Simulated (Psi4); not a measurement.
C2H6Ga (SMILES [CH3][Ga+][CH3]), charge +1, singlet, at a GFN2-xTB geometry (such geometries of metal compounds can be far from the true shape).

Input for Psi4:
```
memory 2 GB

molecule {
1 1
  Ga    0.00343485    0.00337051    0.00482448
  C     1.58503283    0.21715874   -1.29447404
  H     2.25215008   -0.64381302   -1.17960578
  H     2.11754032    1.14411141   -1.05677161
  H     1.19097950    0.25742562   -2.31550438
  C    -1.59522274   -0.22715778    1.28016163
  H    -2.11010415   -1.15933422    1.02453176
  H    -2.27066760    0.62564235    1.15359667
  H    -1.22523915   -0.26852386    2.31006886
}

set basis def2-tzvpd

energy('pbe')
print_variables()
```

**Question.** Estimate the nuclear repulsion energy that Psi4 1.11 with PBE/def2-TZVPD returns for this input.

**Answer.** 162.0748 Eh

**Question.** Estimate the total energy that PBE/def2-TZVPD returns for this input.

**Answer.** -2004.0346 Eh

**Question.** What is the computed number of basis functions (PBE/def2-TZVPD)?

**Answer.** 182
